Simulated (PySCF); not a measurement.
**C₆ coefficients of unlike pairs at wB97X**

Calculated with PySCF 2.14 from the dipole response of each species, C₆(A,B) = (3/π) ∫ α_A(iu) α_B(iu) du, in atomic units, from isotropic polarisabilities. For ions this is the dispersion term alone; charge-induced terms of lower order in 1/R come first.

| species | configuration | basis | relativity | α (bohr³) | C₆ (like pair) |
| --- | --- | --- | --- | --- | --- |
| Co³⁺ | [Ar] 3d6 (5D) | aug-cc-pVTZ (8s7p5d3f2g) | none | 1.780 | 4.285 |
| Rn³⁺ | [Xe] 4f14 5d10 6s2 6p3 (4S) | def2-QZVPPD with the def2 core potential (60 electrons) (8s7p5d4f1g) | core potential | 11.03 | 79.91 |
| Sn⁺ | [Kr] 4d10 5s2 5p1 (2P) | aug-cc-pwCVTZ-PP with ECP28MDF (8s7p6d4f1g) | core potential | 26.70 | 205.8 |

Q: Estimate C₆ for Sn⁺ with Co³⁺.

A: The integral gives 24.25. The combination rule 2 C_A C_B / (C_A α_B/α_A + C_B α_A/α_B) gives 22.61 and the geometric mean 29.70.

No spin-orbit coupling is included, so Rn³⁺, close to jj coupling, stand for model states.

The other pairs:

```csv
pair,C₆
"Rn³⁺, Co³⁺",17.55
"Sn⁺, Rn³⁺",121.0
```
